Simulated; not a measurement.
Reactions of `[OH][SnH]([F])[O][SiH3]`.

Computed with an electronic-structure code on PBE0-D4/def2-TZVP structures; ΔE is electronic, products minus reactants. CBS: MP2 limit from def2 TZ/QZ plus the TZ coupled-cluster correction, frozen cores. This one scheme is used for every species, atoms too. For atomizations the MP2-based limit and the directly extrapolated one differ by several kJ/mol either way, and by 10 to 25 for some Ge, Se and Sn compounds, so smaller differences from it don't rank the levels. Functionals use def2-TZVPP. No spin–orbit coupling; open shells (•) take unrestricted orbitals. Spin–orbit coupling would lower the free atoms: a little for F, O, Si; strongly for Sn. Elements past krypton have def2 core potentials. For Br, Mg, Sn outer-core shells are correlated without core-valence functions, so the limit isn't a true one: a few kJ/mol of doubt a bond, and 10 to 20 or more in all where bonds break to atoms. Scalar relativity is left out up to krypton. Each species was taken in one conformer, which may not be the lowest.

```csv
reaction,PBE0-D4 (kJ/mol),HF/CBS(def2) (kJ/mol),ωB97X-V (kJ/mol),B2PLYP (kJ/mol)
`[OH][SnH]([F])[O][SiH3]` → F• + 5 H• + 2 O• + Si• + Sn•,3200,2290,3300,3227
`[OH][SnH]([F])[O][SiH3]` → H–F + `[OH][Sn][O][SiH3]`,9,31,28,-1
`[OH][SnH]([F])[O][SiH3]` → `[OH]`• + `[F][SnH][O][SiH3]`•,377,262,397,383
`[OH][SnH]([F])[O][SiH3]` → H₂O + `[F][Sn][O][SiH3]`,-30,-21,-15,-42
`[OH][SnH]([F])[O][SiH3]` + HCl → `[F][SnH]([Cl])[O][SiH3]` + H₂O,-65,-67,-59,-58
`[OH][SnH]([F])[O][SiH3]` + dimethylamine → `C[N](C)[SnH]([OH])[F]` + silanol,43,67,47,48
`[OH][SnH]([F])[O][SiH3]` + NH₃ → `[NH2][SnH]([OH])[F]` + silanol,36,46,39,38
`[OH][SnH]([F])[O][SiH3]` + HBr → `[OH][SnH]([F])[Br]` + silanol,-67,-62,-58,-59
`[OH][SnH]([F])[O][SiH3]` + `C[S][Mg][Br]` → `[OH][SnH]([F])[Br]` + `C[S][Mg][O][SiH3]`,-5,5,-1,-6
`[OH][SnH]([F])[O][SiH3]` + `CCl` → `[OH][SnH]([F])[CH2]Cl` + silanol,62,93,70,71
```

Problem. Give the CCSD(T)/CBS values in the same order. (An estimate is asked.)

Solution. Computed: 3321, 12, 413, -25, -61, 43, 42, -57, -7, 69 kJ/mol.

Largest T1 diagnostic: 0.017, for `[F][SnH][O][SiH3]`•.

Wall-clock times of runs on species here (2 to 14 atoms): PBE0-D4/def2-TZVPP single point (20 runs), 0.15 to 6.5 s each on 2 to 4 threads, plus one NVIDIA H100 GPU for one of the runs; PBE0-D4/def2-TZVP vibrational analysis (18 runs), 0.8 s to 2.9 min each on 2 to 4 threads, plus one NVIDIA H100 GPU for one of the runs. They ran on various AMD EPYC, Arm Neoverse and Intel Xeon processors (where recorded). Some hosts and some GPUs were shared, and the program was a development build.
